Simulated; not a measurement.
Reaction (ligand exchange at the Si–O bond): `O=CO[SiH2][SiH3]` + `O[SiH3]` → `[SiH3]O[SiH2][SiH3]` + `O=CO`

Computed with an electronic-structure code on PBE0-D4/def2-TZVP structures; ΔE is electronic, products minus reactants. CCSD(T)/CBS adds triple-zeta CCSD(T) − MP2 to the extrapolated MP2 energy (def2 sets, frozen cores). This one scheme is used for every species. DFT in def2-TZVPP. B3LYP here is the variant with VWN-RPA as its local correlation; programs differ in this. HSE06 is defined as in plane-wave codes. Each species was taken in one conformer, which may not be the lowest.

| level | ΔE (kJ/mol) | difference from CCSD(T)/CBS |
| --- | --- | --- |
| B97M-V | -23.0 | -2.9 |
| PBE0-D4 | -22.9 | -2.8 |
| B3LYP-D4 | -24.4 | -4.3 |
| HSE06-D4 | -23.0 | -2.9 |
| BHLYP-D4 | -27.2 | -7.1 |
| ωB97X-V | -21.3 | -1.2 |
| PBE | -20.0 | 0.1 |
| r2SCAN | -21.0 | -0.9 |
| PBE0 | -22.3 | -2.2 |
| B3LYP | -23.9 | -3.8 |
| r2SCAN0 | -22.7 | -2.6 |
| BHLYP | -25.5 | -5.4 |
| LC-ωPBE | -22.4 | -2.3 |
| HF/def2-QZVPP | -30.6 | -10.5 |
| HF/CBS(def2) | -30.7 | -10.6 |
| CCSD/CBS(def2) | -22.2 | -2.1 |
| CCSD(T)/CBS | -20.1 | 0 |

Largest T1 diagnostic among the species: 0.016.

Leaving LDA and LC-ωPBE aside and taking each functional with its dispersion term where it has one, the values, not all of them listed here, spread over 7.8 kJ/mol, from BHLYP-D4 to revPBE-D4. In def2-TZVPP, CCSD(T) changes the Hartree–Fock value by +9.2 kJ/mol (the triples alone add +2.1 kJ/mol) and MP2 changes it by +9.8 kJ/mol.

CCSD(T)/CBS has its own doubt, a few kJ/mol and more with outer-core shells, so smaller differences from it don't rank the levels.

Wall times of runs on species here (5 to 12 atoms): revPBE-D4/def2-TZVPP single point (4 runs), 0.8 to 2.1 s each on 2 to 4 threads; BHLYP-D4/def2-TZVPP single point (4 runs), 1 to 3.4 s each on 2 to 4 threads; MP2/def2-QZVPP single point (3 runs), 4.3 to 31 s each on 2 to 4 threads; CCSD(T)/def2-QZVPP single point, 8 min on 2 threads. They ran on AMD EPYC or Arm Neoverse V1 (where recorded). Some hosts were shared, so the times are rough. The program was a development build.
